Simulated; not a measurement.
The numbers below are computed, except where a source is named.
U4+, 88 electrons, occupied as [Rn] 5f2.

Level of theory: scalar-relativistic Kohn-Sham, PBEsol, spin-polarised, spherical densities, finite nucleus; open shells are filled with parallel spins first (spin-orbit coupling, left out, can overturn this in heavy ions); Fermi nuclear charge, rms radius 5.8571 fm (a radial shooting solver on a logarithmic mesh with Libxc functionals).

Energy parts (eV):
| part | energy |
|---|---|
| total | -760613.96 |
| kinetic | 893156.26 |
| electron-nucleus | -1920971.46 |
| Hartree | 279817.95 |
| exchange-correlation | -12616.72 |

Orbitals (lengths in bohr, moments of r in powers of bohr):
orbital  occ.  eigenvalue (eV)      <r>   <1/r>
1s up       1        -115921.0  0.01366   122.5
1s down     1        -115921.0  0.01366   122.5
2s up       1        -21709.45  0.05735   28.88
2s down     1        -21709.44  0.05735   28.88
2p up       3        -18059.75  0.05341   24.15
2p down     3        -18059.74  0.05341   24.15
3s up       1        -5510.932   0.1479   10.65
3s down     1        -5510.737   0.1479   10.65
3p up       3        -4497.104   0.1521   9.317
3p down     3        -4496.902   0.1521   9.318
3d up       5        -3613.497   0.1384   8.646
3d down     5        -3613.339   0.1384   8.646
4s up       1        -1432.901   0.3204   4.649
4s down     1        -1432.766   0.3204   4.649
4p up       3        -1101.445   0.3450   4.092
4p down     3        -1101.328   0.3450   4.092
4d up       5        -766.7210   0.3581   3.697
4d down     5        -766.5938   0.3581   3.697
4f up       7        -411.8959   0.3546   3.353
4f down     7        -411.7009   0.3545   3.353
5s up       1        -348.7619   0.6672   2.096
5s down     1        -348.0927   0.6665   2.099
5p up       3        -246.1487   0.7507   1.810
5p down     3        -245.2578   0.7498   1.813
5d up       5        -137.7558   0.8803   1.502
5d down     5        -136.6258   0.8790   1.505
5f up       2         -40.3899    1.320  0.9878
5f down     0         -39.1830    1.330  0.9834
6s up       1         -84.7586    1.440  0.9155
6s down     1         -83.5611    1.445  0.9120
6p up       3         -58.6450    1.722  0.7503
6p down     3         -57.7033    1.732  0.7452

The highest occupied level is 5f up at -40.390 eV. The spin density at the nucleus is -5.86 e/bohr^3 (1s 0.02, 2s -0.61, 3s -4.15, 4s 3.78, 5s -19.21, 6s 14.31). Summed over all electrons, <r^2> = 47.34 bohr^2, which gives a Langevin (diamagnetic) susceptibility term of -37.5 x 10^-6 cm^3/mol. The electron density at the nucleus is 6.756e+06 e/bohr^3 (large components only). Spin moment in Bohr magnetons: 2.

Time and hardware: the run behind this took 0.42 s of wall time on one thread (processor not recorded).
